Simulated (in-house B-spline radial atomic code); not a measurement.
Spin-orbit splittings of orbital energies (j = l + 1/2 less j = l - 1/2) and ratios of mean radii (lower j over upper j) along the 63-electron series, configuration [Kr] 4d10 4f14 5s2 5p1. Computed with an all-electron radial atomic-structure program (B-spline basis): Dirac-Hartree-Fock, average of the configuration, finite nuclei.

For ions that NIST doesn't list, the configuration is carried over from the isoelectronic series.

| ion | Z | splitting of 4d (eV) | radius ratio of 4d | splitting of 4f (eV) | radius ratio of 4f | splitting of 4p (eV) | radius ratio of 4p |
| --- | --- | --- | --- | --- | --- | --- | --- |
| Es36+ | 99 | 67.257 | 0.9679 | 18.692 | 0.98425 | 369.12 | 0.88796 |
| Fm37+ | 100 | 71.017 | 0.96734 | 19.873 | 0.98397 | 391.84 | 0.88535 |
| Md38+ | 101 | 74.935 | 0.96677 | 21.108 | 0.98368 | 415.81 | 0.88268 |
| No39+ | 102 | 79.016 | 0.96619 | 22.397 | 0.98339 | 441.09 | 0.87993 |
| Lr40+ | 103 | 83.265 | 0.9656 | 23.742 | 0.98309 | 467.75 | 0.87711 |
| Rf41+ | 104 | 87.686 | 0.965 | 25.145 | 0.98279 | 495.88 | 0.87422 |
| Db42+ | 105 | ? | ? | ? | ? | ? | ? |
| Sg43+ | 106 | ? | ? | ? | ? | ? | ? |
| Bh44+ | 107 | 102.03 | 0.96316 | 29.715 | 0.98186 | 589.86 | 0.86506 |
| Hs45+ | 108 | ? | ? | ? | ? | ? | ? |
| Mt46+ | 109 | 112.55 | 0.96188 | 33.079 | 0.98121 | 661.43 | 0.85853 |
| Ds47+ | 110 | 118.11 | 0.96123 | 34.861 | 0.98088 | 700.2 | 0.85512 |
| Rg48+ | 111 | 123.88 | 0.96057 | 36.712 | 0.98054 | 741.15 | 0.85162 |
| Cn49+ | 112 | 129.85 | 0.9599 | 38.633 | 0.9802 | 784.36 | 0.84802 |
| Fl51+ | 114 | 142.47 | 0.95854 | 42.694 | 0.97951 | 878.21 | 0.8405 |
| Mc52+ | 115 | 149.12 | 0.95784 | 44.836 | 0.97915 | 929.17 | 0.83656 |
| Lv53+ | 116 | 156.01 | 0.95714 | 47.055 | 0.97879 | 983.01 | 0.83252 |
| Ts54+ | 117 | 163.13 | 0.95642 | 49.353 | 0.97843 | 1039.96 | 0.82834 |
| Og55+ | 118 | 170.5 | 0.9557 | 51.732 | 0.97806 | 1100.2 | 0.82404 |

Fill in the row of Db42+.

splitting of 4d (eV): 92.285; radius ratio of 4d: 0.9644; splitting of 4f (eV): 26.607; radius ratio of 4f: 0.98249; splitting of 4p (eV): 525.54; radius ratio of 4p: 0.87125.

Fill in the row of Sg43+.

splitting of 4d (eV): 97.065; radius ratio of 4d: 0.96378; splitting of 4f (eV): 28.13; radius ratio of 4f: 0.98217; splitting of 4p (eV): 556.84; radius ratio of 4p: 0.86819.

Fill in the row of Hs45+.

splitting of 4d (eV): 107.19; radius ratio of 4d: 0.96252; splitting of 4f (eV): 31.364; radius ratio of 4f: 0.98154; splitting of 4p (eV): 624.7; radius ratio of 4p: 0.86183.

With what power of Z does the column «splitting of 4p (eV)» change over this range?

A fit of the logarithm of its size against log Z from Z = 99 to 118 has slope 6.21. An unscreened hydrogenic electron would give 4 at low Z; screening makes the apparent power larger near the neutral end, and relativity raises it again at high Z.

Timing: 19 timed runs behind this took 0.63 to 1.7 s of wall time each (median 1.1 s), on one thread (processor not recorded).
